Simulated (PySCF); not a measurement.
## Substituent chemical shifts

Parent skeleton `[F:1][B:2]([F:3])[c:4]1[cH:5][cH:6][cH:7][s:8]1`; one hydrogen on atom 7 is replaced by X. Hydrogens on one atom are averaged.

Non-relativistic, a single conformation, equivalent nuclei averaged, gas phase. Shielding tensors at PBE0/pcSseg-1 (GIAO); geometry from PBE0-D3(BJ)/def2-SVP; PySCF 2.14.

Scale: 19F against CFCl3; 11B against BF3·OEt2; TMS for 13C, 1H; 33S against CS2 (reference shieldings calculated alike).

Four derivatives gave (δ, ppm):
| compound | F1/F3 | B2 | C4 | C5 | C6 | C7 | S8 | H(C5) | H(C6) |
| --- | --- | --- | --- | --- | --- | --- | --- | --- | --- |
| 1 | -89.5 | 22.4 | 130.4 | 147.6 | 130.4 | 175.1 | 246.1 | 7.70 | 6.96 |
| 2 | -91.9 | 22.0 | 126.7 | 149.3 | 127.1 | 167.0 | 247.3 | 7.81 | 6.96 |
| 3 | -88.7 | 22.8 | 124.3 | 144.2 | 118.5 | 166.7 | 239.8 | 7.84 | 7.06 |
| 4 | -89.3 | 22.4 | 131.3 | 148.3 | 131.8 | 166.1 | 254.6 | 7.78 | 7.01 |

Their substituents are OCHO, SCH3, allyl, cBu. Which is which?

## Answers

1: X = cBu (FB(F)c1ccc(C2CCC2)s1); 2: X = SCH3 (CSc1ccc(B(F)F)s1); 3: X = OCHO (O=COc1ccc(B(F)F)s1); 4: X = allyl (C=CCc1ccc(B(F)F)s1).

Unscaled 19F shifts against computed CFCl3 carry errors that often reach 10 to 50 ppm.

Timing: 4 timed runs behind this (PBE0/pcSseg-1 NMR shielding; inputs of 14 to 21 atoms) took 59 s to 1.8 min of wall time each, on one thread of Arm Neoverse N1 or Arm Neoverse V2. The hosts were shared, so the times are rough.
